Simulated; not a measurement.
All-electron atom: Np IV in [Rn] 5f2.5 7p1.5 (fractional occupations, a model configuration).

Method: scalar-relativistic Kohn-Sham, r2SCAN, spin-polarised, spherical densities, finite nucleus; open shells are filled with parallel spins first (spin-orbit coupling, left out, can overturn this in heavy ions); meta-GGA in the generalised Kohn-Sham scheme; Fermi nuclear charge, rms radius 5.7436 fm; computed with a radial shooting solver on a logarithmic mesh with Libxc functionals.

Energy parts (hartree):
part                       energy
total                 -28749.6081
kinetic                33921.2345
electron-nucleus      -72752.6549
Hartree                10561.8953
exchange-correlation    -480.0831

Orbitals (lengths in bohr, moments of r in powers of bohr; r(90%) holds 90 % of the orbital's charge):
[
 {"orbital": "1s up", "occ.": "1", "eigenvalue (hartree)": "-4380.303", "r(90%)": "0.0249"},
 {"orbital": "1s down", "occ.": "1", "eigenvalue (hartree)": "-4380.302", "r(90%)": "0.0249"},
 {"orbital": "2s down", "occ.": "1", "eigenvalue (hartree)": "-824.9257", "r(90%)": "0.0882"},
 {"orbital": "2s up", "occ.": "1", "eigenvalue (hartree)": "-824.9256", "r(90%)": "0.0882"},
 {"orbital": "2p up", "occ.": "3", "eigenvalue (hartree)": "-683.3214", "r(90%)": "0.0862"},
 {"orbital": "2p down", "occ.": "3", "eigenvalue (hartree)": "-683.3211", "r(90%)": "0.0862"},
 {"orbital": "3s up", "occ.": "1", "eigenvalue (hartree)": "-210.6412", "r(90%)": "0.214"},
 {"orbital": "3s down", "occ.": "1", "eigenvalue (hartree)": "-210.6264", "r(90%)": "0.214"},
 {"orbital": "3p up", "occ.": "3", "eigenvalue (hartree)": "-171.2940", "r(90%)": "0.224"},
 {"orbital": "3p down", "occ.": "3", "eigenvalue (hartree)": "-171.2785", "r(90%)": "0.224"},
 {"orbital": "3d up", "occ.": "5", "eigenvalue (hartree)": "-137.5430", "r(90%)": "0.211"},
 {"orbital": "3d down", "occ.": "5", "eigenvalue (hartree)": "-137.5312", "r(90%)": "0.211"},
 {"orbital": "4s up", "occ.": "1", "eigenvalue (hartree)": "-55.38300", "r(90%)": "0.449"},
 {"orbital": "4s down", "occ.": "1", "eigenvalue (hartree)": "-55.37526", "r(90%)": "0.450"},
 {"orbital": "4p up", "occ.": "3", "eigenvalue (hartree)": "-42.48646", "r(90%)": "0.489"},
 {"orbital": "4p down", "occ.": "3", "eigenvalue (hartree)": "-42.48104", "r(90%)": "0.489"},
 {"orbital": "4d up", "occ.": "5", "eigenvalue (hartree)": "-29.60722", "r(90%)": "0.520"},
 {"orbital": "4d down", "occ.": "5", "eigenvalue (hartree)": "-29.60064", "r(90%)": "0.520"},
 {"orbital": "4f up", "occ.": "7", "eigenvalue (hartree)": "-16.05519", "r(90%)": "0.537"},
 {"orbital": "4f down", "occ.": "7", "eigenvalue (hartree)": "-16.04211", "r(90%)": "0.537"},
 {"orbital": "5s up", "occ.": "1", "eigenvalue (hartree)": "-13.48654", "r(90%)": "0.923"},
 {"orbital": "5s down", "occ.": "1", "eigenvalue (hartree)": "-13.44161", "r(90%)": "0.921"},
 {"orbital": "5p up", "occ.": "3", "eigenvalue (hartree)": "-9.48798", "r(90%)": "1.04"},
 {"orbital": "5p down", "occ.": "3", "eigenvalue (hartree)": "-9.42562", "r(90%)": "1.04"},
 {"orbital": "5d up", "occ.": "5", "eigenvalue (hartree)": "-5.25889", "r(90%)": "1.25"},
 {"orbital": "5d down", "occ.": "5", "eigenvalue (hartree)": "-5.17934", "r(90%)": "1.24"},
 {"orbital": "6s up", "occ.": "1", "eigenvalue (hartree)": "-3.10700", "r(90%)": "1.98"},
 {"orbital": "6s down", "occ.": "1", "eigenvalue (hartree)": "-3.03635", "r(90%)": "2.00"},
 {"orbital": "6p up", "occ.": "3", "eigenvalue (hartree)": "-2.06006", "r(90%)": "2.37"},
 {"orbital": "6p down", "occ.": "3", "eigenvalue (hartree)": "-2.01162", "r(90%)": "2.39"},
 {"orbital": "5f up", "occ.": "2.5", "eigenvalue (hartree)": "-1.40151", "r(90%)": "1.94"},
 {"orbital": "5f down", "occ.": "0", "eigenvalue (hartree)": "-1.31443", "r(90%)": "1.96"},
 {"orbital": "7p up", "occ.": "1.5", "eigenvalue (hartree)": "-0.72966", "r(90%)": "5.19"}
]

The highest occupied level is 7p up at -19.855 eV. The configuration is held as typed, so some empty levels lie below it. The density falls to 0.001 e/bohr^3 at r = 4.84 bohr. Spin moment in Bohr magnetons: 4. The electron density at the nucleus is 7.464e+06 e/bohr^3 (large components only).

Timing: the run behind this took 0.27 s of wall time on one thread (processor not recorded).
